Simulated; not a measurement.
The numbers below are computed, except where a source is named.
Question: These are the eigenvalues of the occupied orbitals of an atom or ion with whole-number occupations (Ry). Code: a radial shooting solver on a logarithmic mesh with Libxc functionals. Model: scalar-relativistic Kohn-Sham, exchange-only LDA, spin-polarised, spherical densities, point nucleus.

| orbital | eigenvalue |
|---|---|
| 1s up | -7957.741 |
| 1s down | -7957.713 |
| 2s up | -1702.302 |
| 2s down | -1701.511 |
| 2p up | -1481.402 |
| 2p down | -1480.722 |
| 3s up | -622.5944 |
| 3s down | -621.6666 |
| 3p up | -559.6177 |
| 3p down | -558.7112 |
| 3d up | -506.0068 |
| 3d down | -504.9038 |

Which element is it, and in what charge state? The configuration may be excited. Open shells, if any, are filled with parallel spins first.

Answer: Z = 88, radium, charge +62: Ra62+ in [Ar] 3d8. The list shows which subshells hold electrons but not how many an open one holds; the 1s level, -3978.9 hartree, gives Z - s = 89.2 by -(Z - s)^2/2, which with screening and relativity narrows Z to a few neighbours, and the depths of the outer levels then fix element, charge and occupations together.

The calculation behind this needed 0.14 s (wall time) on one thread (processor not recorded).
